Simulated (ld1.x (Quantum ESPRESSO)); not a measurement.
## Fe (Z = 26) PAW: all-electron and pseudo phase curves

* Element: iron (Fe)
* Generator: ld1.x (Quantum ESPRESSO) 7.5
* Type: PAW
* Functional: LDA (PZ)
* Relativity: scalar-relativistic
* Frozen core: [Ne]
* Valence charge: 16
* Reference configuration: 3s2 3p6 3d6 4s1.5 4p0 (charge +0.5)
* Partial waves: 3s (bound): rcut 1.15, rcutus 1.55 bohr; 4s (bound): rcut 1.15, rcutus 1.55 bohr; 3p (bound): rcut 1.35, rcutus 1.65 bohr; 4p (bound, empty): rcut 1.35, rcutus 1.65 bohr; 3d (bound): rcut 1.10, rcutus 1.50 bohr; 3d channel at 0.1 Ry: rcut 1.10, rcutus 1.50 bohr
* Local potential: all-electron potential smoothed inside 1.50 bohr (lloc = -2)
* Core correction: Bessel-smoothed model core, default radius (core density twice the valence density)
* Augmentation charge: PSQ, radius 1.20 bohr

The phase is arctan(r·u′/u) with u = r·R(r), unwrapped; energies in Ry, scanned from -9 to 5 Ry. A pole is an energy at which the radial function vanishes at the test radius. The pseudo phase is shifted by a multiple of π to meet the all-electron one at the reference energy, and phase errors are pseudo minus all-electron; the curves can meet again beyond the range given. Levels narrower than the energy grid can be missing from the lists of poles.

```json
{"channel": "s", "radius (bohr)": "1.80", "reference energy (Ry)": "-0.66", "poles, all-electron": "-7.00", "poles, pseudo": "-7.00", "unbroken range about the reference energy with phases within 0.05 rad": "the whole range", "phase error 1 Ry above the reference energy (rad)": "-0.001"}
{"channel": "p", "radius (bohr)": "1.80", "reference energy (Ry)": "-0.32", "poles, all-electron": "-4.42", "poles, pseudo": "-4.42", "unbroken range about the reference energy with phases within 0.05 rad": "the whole range", "phase error 1 Ry above the reference energy (rad)": "-0.000"}
{"channel": "d", "radius (bohr)": "1.80", "reference energy (Ry)": "-0.87", "poles, all-electron": "-0.22", "poles, pseudo": "-0.22", "unbroken range about the reference energy with phases within 0.05 rad": "the whole range", "phase error 1 Ry above the reference energy (rad)": "+0.000"}
```

Phases in the s channel:

| E (Ry) | all-electron | pseudo |
| --- | --- | --- |
| -9.00 | 1.330 | 1.330 |
| -8.76 | 1.319 | 1.319 |
| -8.52 | 1.306 | 1.306 |
| -8.28 | 1.287 | 1.287 |
| -8.04 | 1.258 | 1.257 |
| -7.80 | 1.202 | 1.202 |
| -7.56 | 1.046 | 1.046 |
| -7.32 | -0.296 | -0.297 |
| -7.08 | -1.502 | -1.502 |
| -6.84 | -1.648 | -1.648 |
| -6.60 | -1.703 | -1.703 |
| -6.36 | -1.734 | -1.734 |
| -6.12 | -1.754 | -1.754 |
| -5.88 | -1.770 | -1.770 |
| -5.64 | -1.784 | -1.784 |
| -5.40 | -1.796 | -1.796 |
| -5.16 | -1.807 | -1.807 |
| -4.92 | -1.818 | -1.818 |
| -4.68 | -1.829 | -1.829 |
| -4.44 | -1.841 | -1.841 |
| -4.20 | -1.852 | -1.852 |
| -3.96 | -1.865 | -1.865 |
| -3.72 | -1.878 | -1.878 |
| -3.48 | -1.892 | -1.892 |
| -3.24 | -1.907 | -1.908 |
| -3.00 | -1.925 | -1.925 |
| -2.76 | -1.943 | -1.944 |
| -2.52 | -1.965 | -1.965 |
| -2.28 | -1.988 | -1.989 |
| -2.04 | -2.016 | -2.016 |
| -1.80 | -2.048 | -2.048 |
| -1.56 | -2.085 | -2.085 |
| -1.32 | -2.129 | -2.129 |
| -1.08 | -2.182 | -2.182 |
| -0.84 | -2.247 | -2.247 |
| -0.60 | -2.327 | -2.327 |
| -0.36 | -2.428 | -2.428 |
| -0.12 | -2.556 | -2.557 |
| 0.12 | -2.718 | -2.718 |
| 0.36 | -2.916 | -2.917 |
| 0.60 | -3.146 | -3.147 |
| 0.84 | -3.387 | -3.389 |
| 1.08 | -3.614 | -3.617 |
| 1.32 | -3.808 | -3.812 |
| 1.56 | -3.966 | -3.970 |
| 1.80 | -4.091 | -4.096 |
| 2.04 | -4.190 | -4.194 |
| 2.28 | -4.269 | -4.273 |
| 2.52 | -4.333 | -4.337 |
| 2.76 | -4.385 | -4.389 |
| 3.00 | -4.428 | -4.433 |
| 3.24 | -4.465 | -4.469 |
| 3.48 | -4.497 | -4.501 |
| 3.72 | -4.524 | -4.528 |
| 3.96 | -4.548 | -4.552 |
| 4.20 | -4.569 | -4.574 |
| 4.44 | -4.588 | -4.593 |
| 4.68 | -4.605 | -4.610 |
| 4.92 | -4.620 | -4.625 |

Run time: the run behind this needed 1.5 s on one thread (processor not recorded).
